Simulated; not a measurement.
Values are calculated unless marked as measured or tabulated.
Spin polarisation of the 5f12 shell in the fermium ion Fm2+. Start: [Rn] 5f(up 6, down 6); electrons of 5f are moved from spin down to spin up, other shells keep equal spins. Code: a radial shooting solver on a logarithmic mesh with Libxc functionals. Model: non-relativistic Kohn-Sham, BLYP, spin-polarised, spherical densities, point nucleus.

| moment (Bohr magnetons) | E - E(0) (eV) | e(5f up) (eV) | e(5f down) (eV) | 6p down minus up (eV) | 6s down minus up (eV) |
|---|---|---|---|---|---|
| 0 | 0.000 | -26.670 | -26.670 | 0.000 | 0.000 |
| 0.5 | -0.038 | -26.819 | -26.516 | 0.133 | 0.173 |
| 1 | -0.152 | -26.965 | -26.359 | 0.266 | 0.347 |
| 1.5 | -0.341 | -27.107 | -26.198 | 0.399 | 0.520 |
| 2 | -0.606 | -27.246 | -26.034 | 0.531 | 0.693 |

At moment 2 the spin-polarisation energy is -0.606 eV and the 5f exchange splitting 1.212 eV, that is 0.606 eV per Bohr magneton; E = -I m^2/4 would give I = 0.606 eV.

Cost: 5 timed runs behind this took 0.23 to 0.25 s of wall time each (median 0.23 s), on one thread (processor not recorded).
